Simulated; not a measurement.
All-electron atom: Lr V in [Rn] 5f13 (the NIST ground configuration). Calculated with a radial shooting solver on a logarithmic mesh with Libxc functionals: scalar-relativistic Kohn-Sham, SCAN, spin-polarised, spherical densities, finite nucleus; open shells are filled with parallel spins first (spin-orbit coupling, left out, can overturn this in heavy ions); meta-GGA in the generalised Kohn-Sham scheme; Fermi nuclear charge, rms radius 5.95 fm (estimated from 0.836 A^(1/3) + 0.57 fm).

Normalised radial functions P(r) = r R(r), r in bohr:

r,6s up
0.0007491,0.0864
0.001007,0.1017
0.001343,0.1174
0.001792,0.1331
0.002409,0.1474
0.003213,0.1567
0.004285,0.1575
0.005761,0.1437
0.007684,0.1100
0.01025,0.0511
0.01378,-0.0351
0.01838,-0.1320
0.02451,-0.2110
0.03295,-0.2226
0.04395,-0.1190
0.05862,0.0907
0.07882,0.2930
0.1051,0.2722
0.1402,-0.0507
0.1885,-0.4108
0.2514,-0.3008
0.3353,0.2854
0.4473,0.6313
0.6013,0.1150
0.802,-0.7525
1.07,-1.1320
1.438,-0.8405
1.918,-0.3773
2.558,-0.0997
3.44,-0.0125
4.588,-0.0007

6s up: eigenvalue -112.92 eV, 5 radial nodes at r = 0.0123, 0.0523, 0.135, 0.295, 0.625 bohr, <r> = 1.16 bohr, 90 % of the charge inside 1.65 bohr.

Timing: the calculation behind this took 0.32 s of wall time on one thread (processor not recorded).
